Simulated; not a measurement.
Ideal-gas functions of GaH₂O₂ (`[OH][Ga][OH]`) radical at 600 K and 1 bar, from a frequency run at PBE0-D4/def2-TZVP.

Molar mass 103.74 g/mol, point group Cs (symmetry number 1), electronic degeneracy 2, moments of inertia 23.095, 80.916, 104.011 u Å². Harmonic wavenumbers (cm⁻¹, unscaled): 173, 283, 319, 636, 673, 787, 826, 3850, 3898.

Use S(trans) = R[1.5 ln M + 2.5 ln T − 1.1517]; rotational temperatures θ = 24.2544 K / I; S(rot) = R[ln(√π/σ · √(T³/θAθBθC)) + 1.5]; for each mode x = 1.438777 ν̃/T, S = R[x/(eˣ − 1) − ln(1 − e⁻ˣ)] and H = RT x/(eˣ − 1); 1 cm⁻¹ = 0.0119627 kJ/mol; R = 8.31446 J/(mol·K).

Question: By hand: the entropy, in J/(mol·K).

Answer: Translation 181.3. Rotation: θ = 1.0502, 0.2997, 0.2332 K, giving 107.9. Vibration, mode by mode: 15.69, 11.70, 10.74, 5.57, 5.18, 4.17, 3.87, 0.01, 0.01, in all 56.9. Electronic 5.8. Sum 351.9 J/(mol·K).

Question: By hand: H − E and G − E in kJ/mol, counted from the electronic energy.

Answer: Zero-point energy ½ × 11445 × 0.0119627 = 68.5; thermal vibration 18.2; translation, rotation and pV give 4 RT = 20.0. H − E = 106.7 kJ/mol, and G − E = 106.7 − 600 × 351.9/1000 = -104.4 kJ/mol.

Vibration gives 16 % of the entropy. The sum counts one conformer and one mirror image; others add a mixing term.

Wall-clock times of runs on this molecule (5 atoms): PBE0-D4/def2-TZVP relaxation, 17 s; PBE0-D4/def2-TZVP vibrational analysis, 48 s. They ran on 2 threads (processor not recorded). The program was a development build.
